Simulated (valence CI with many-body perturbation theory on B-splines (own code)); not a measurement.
## Sg XXIV: fill in the table

Computed by relativistic CI+MBPT: five valence electrons over a frozen Dirac-Fock core [Xe] 4f14 5d10, a basis of 7 s, 7 p, 7 d, 7 f, 4 g, 2 h functions for each j, with the one-electron correlation potential Σ1, the two-electron term Σ2, the three-electron term Σ3, Breit, model QED; selected CI, second order for the rest, scaled by the run's own slope (own B-spline code, finite nucleus).

No measured spectrum was set against this ion. As an estimate, terms of the open shell hold to a few per cent of their energy, and close levels can change places; configurations with another count of f electrons can be misplaced by thousands of cm⁻¹. Among the levels kept, up to 1000 cm⁻¹ of a level comes from second order outside the variational space, and about a tenth of that is noise between levels of different J, which matters for small intervals. The start configuration was taken from a lighter ion of the sequence.

| Level | E (cm⁻¹) |
| --- | --- |
| (5f5/2^3 6s^2) J=9/2 | 0.0 |
| (5f5/2^3 6s^2) J=3/2 | 21761 |
| (5f5/2^3 6s^2) J=5/2 | 35951 |
| (5f5/2^2 5f7/2 6s^2) J=11/2 [a] | 36753 |
| (5f5/2^2 5f7/2 6s^2) J=9/2 [a] | 50024 |
| (5f5/2^2 5f7/2 6s^2) J=13/2 | ? |
| (5f5/2^2 5f7/2 6s^2) J=5/2 [a] | 56829 |
| (5f5/2^2 5f7/2 6s^2) J=3/2 [a] | ? |
| (5f5/2^2 5f7/2 6s^2) J=7/2 [a] | ? |
| (5f5/2^2 5f7/2 6s^2) J=7/2 [b] | 67390 |
| (5f5/2^2 5f7/2 6s^2) J=15/2 | 67832 |
| (5f5/2^2 5f7/2 6s^2) J=1/2 | ? |
| (5f5/2^2 5f7/2 6s^2) J=3/2 [b] | ? |
| (5f5/2^2 5f7/2 6s^2) J=5/2 [b] | 75659 |
| (5f5/2^2 5f7/2 6s^2) J=11/2 [b] | ? |
| (5f5/2^2 5f7/2 6s^2) J=9/2 [b] | 81567 |
| (5f5/2^4 6s) J=7/2 | 84456 |
| (5f5/2 5f7/2^2 6s^2) J=13/2 [a] | 85774 |
| (5f5/2^4 6s) J=9/2 | 95924 |
| (5f5/2 5f7/2^2 6s^2) J=9/2 [a] | 96289 |

Levels are named by their leading jj configuration (3d3/2^4 stands for four electrons in 3d with j = 3/2), which in mixed levels can hold well under half, so a name can repeat and another be missing. Letters in brackets count levels of one name in rising energy.

(1) The levels stand in rising order. What does the calculation give for the missing energies?

## Answers

(1) (5f5/2^2 5f7/2 6s^2) J=13/2 55895; (5f5/2^2 5f7/2 6s^2) J=3/2 [a] 56960; (5f5/2^2 5f7/2 6s^2) J=7/2 [a] 59113; (5f5/2^2 5f7/2 6s^2) J=1/2 75545; (5f5/2^2 5f7/2 6s^2) J=3/2 [b] 75590; (5f5/2^2 5f7/2 6s^2) J=11/2 [b] 76449.

Cost: the run behind this took 32 min (wall time) on one thread of Intel Xeon at 2.3 GHz. The host was shared with other jobs.
